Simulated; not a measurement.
Reactions of Cl3GeH3Si, SMILES `Cl[Si](Cl)(Cl)[GeH3]`.

Isolated molecules relaxed with PBE0-D4/def2-TZVP; ΔE leaves out vibrations. CCSD(T)/CBS adds triple-zeta CCSD(T) − MP2 to the extrapolated MP2 energy (def2 sets, frozen cores). This one scheme is used for every species. def2 core potentials past Kr. For Br, Ge, In outer-core shells are correlated without core-valence functions, which leaves a few kJ/mol of doubt a bond. Scalar relativity is left out up to krypton. One conformer a species, not always the lowest.

(1) Order these by ΔE at CCSD(T)/CBS, lowest first. (An estimate is asked.)
A. `Cl[Si](Cl)(Cl)[GeH3]` + `C[NH][InH2]` → `C[N]([GeH3])[InH2]` + trichlorosilane
B. `Cl[Si](Cl)(Cl)[GeH3]` + `[NH2][Ge][F]` → `F[Si](Cl)(Cl)[GeH3]` + `[NH2][Ge][Cl]`
C. `Cl[Si](Cl)(Cl)[GeH3]` + HBr → `Cl[Si](Cl)(Cl)Br` + GeH₄
D. `Cl[Si](Cl)(Cl)[GeH3]` + `BF` → `FB[Si](Cl)(Cl)Cl` + GeH₄
E. `Cl[Si](Cl)(Cl)[GeH3]` + `[F][In]([Cl])[GeH3]` → `F[Si](Cl)(Cl)[GeH3]` + `[Cl][In]([Cl])[GeH3]`

Largest T1 diagnostic: 0.016, for `C[NH][InH2]`.

Results:

(1) E (-98.1 kJ/mol), C (-67.2 kJ/mol), B (-54.7 kJ/mol), A (+4.3 kJ/mol), D (+42.5 kJ/mol).

Wall times of runs on species here: PBE0-D4/def2-TZVP vibrational analysis (14 runs), 2.1 s to 3.2 min each. They ran on 2 to 4 threads of various AMD EPYC and Arm Neoverse processors (where recorded), plus one NVIDIA H100 GPU for one of the runs. Some shared hosts and GPUs; development build.
